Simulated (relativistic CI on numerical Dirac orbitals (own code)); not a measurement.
## Electric-dipole transitions in Fr⁸⁰⁺

Method of calculation: Dirac-Coulomb-Breit CI, orbitals from a KLI potential per configuration, model QED, unscaled Slater integrals (own radial code, finite nucleus).

Configurations in the expansion (outside the closed core 1s2): 2s²2p³, 2s2p⁴, 2p⁵, 2s²2p²3s, 2p⁴3s, 2s²2p²3p, 2p⁴3p, 2s²2p²3d, 2p⁴3d, 2s2p³3s, 2s2p³3p, 2s2p³3d, 2s²2p²4s, 2s²2p²4p, 2s²2p²4d, 2s²2p²4f, 2s²2p3s², 2s²2p3s3p, 2s²2p3s3d, 2s²2p²5s, 2s²2p3p², 2s²2p²5p, 2s2p³4s, 2s²2p²5d, 2s²2p²5f, 2s²2p²5g, 2s2p³4p, 2s²2p3p3d, 2s2p³4d, 2s2p³4f, 2s2p²3s², 2s²2p3d², 2s2p²3s3p, 2s2p²3s3d, 2s2p²3p², 2s2p²3p3d. Levels of other configurations are missing.

```
λ vac (Å)                Lower                   Upper   A (s⁻¹)  E lower (eV)  E upper (eV)
   0.7567    2s²2p³ ²D°5/2 [3]    2s²2p²3d ²F7/2 [128]  2.93e+15        3021.1       19405.8
   0.7586    2s²2p³ ²P°3/2 [1]     2s²2p²3d ²D3/2 [49]  3.36e+15           0.0       16343.2
   0.7589    2s²2p³ ²P°3/2 [1]     2s²2p²3d ²D5/2 [48]  3.77e+15           0.0       16337.3
   0.7597      2s2p⁴ ⁴P5/2 [5]    2s2p³3d ⁴D°5/2 [162]  3.30e+15        3454.0       19775.2
   0.7599      2s2p⁴ ⁴P5/2 [5]    2s2p³3d ⁴F°7/2 [159]  2.67e+15        3454.0       19769.6
   0.9138     2s2p⁴ ²D5/2 [10]    2s2p³3d ²F°7/2 [201]  2.98e+15        6534.4       20102.8
   0.9149    2s²2p³ ⁴S°3/2 [2]     2s²2p²3d ²D5/2 [55]  2.81e+15        2998.8       16550.4
   0.9153    2s²2p³ ²P°3/2 [8]    2s²2p²3d ²D5/2 [141]  3.53e+15        6100.5       19645.8
   0.9158    2s²2p³ ²D°5/2 [3]     2s²2p²3d ²F7/2 [56]  4.58e+15        3021.1       16559.4
   0.9160    2s²2p³ ⁴S°3/2 [2]     2s²2p²3d ²F5/2 [54]  1.76e+15        2998.8       16533.8
   0.9183    2s²2p³ ²P°3/2 [1]     2s²2p²3d ²D5/2 [20]  2.90e+15           0.0       13501.1
   0.9183     2s2p⁴ ²D3/2 [12]    2s2p³3d ²D°5/2 [207]  4.91e+15        6629.6       20130.6
   0.9188      2s2p⁴ ⁴P5/2 [5]     2s2p³3d ⁴D°7/2 [75]  3.96e+15        3454.0       16947.9
   0.9197     2s2p⁴ ²D5/2 [10]    2s2p³3d ²D°5/2 [195]  3.61e+15        6534.4       20015.0
   0.9203      2s2p⁴ ⁴P3/2 [9]    2s2p³3d ⁴D°5/2 [187]  3.14e+15        6490.5       19962.4
   0.9206      2s2p⁴ ²P3/2 [7]     2s2p³3d ²D°5/2 [79]  4.15e+15        3590.8       17058.7
   0.9208     2s2p⁴ ²D5/2 [10]    2s2p³3d ²F°7/2 [193]  2.43e+15        6534.4       19999.8
   2.6689  2s²2p²3d ²D3/2 [19]    2s²2p²4f ²F°5/2 [86]  6.00e+14       13273.2       17918.8
   2.7650  2s²2p²3d ²G9/2 [52]  2s²2p²4f ²H°11/2 [274]  6.03e+14       16528.6       21012.7
   2.7799  2s²2p²3d ²D5/2 [20]    2s²2p²4f ²F°7/2 [87]  6.10e+14       13501.1       17961.1
```

Terms are leading LS components. Brackets give the number of a level in order of energy, since labels repeat. The list gives strong lines, with weight on those to low levels, without lines whose two gauges differ by over a factor of 2.5, among the lowest 400 of 1461 levels, so that lines to higher ones, which can be the strongest, are missing. Levels whose partners in the same complex of configurations lie outside the list can be far off, and so can their lines. Rates are taken at the computed energies, electric ones in the length gauge.

At this charge energies of transitions that change n are usually good to better than 1 %, and those within a shell (Δn = 0) to a few per cent.

LS names give the leading component of a level, which can be under half, so a name can repeat, a term be missing and a line seem to break the LS rules.

Run time: the run behind this needed 2.7 s of wall time on one thread (processor not recorded).
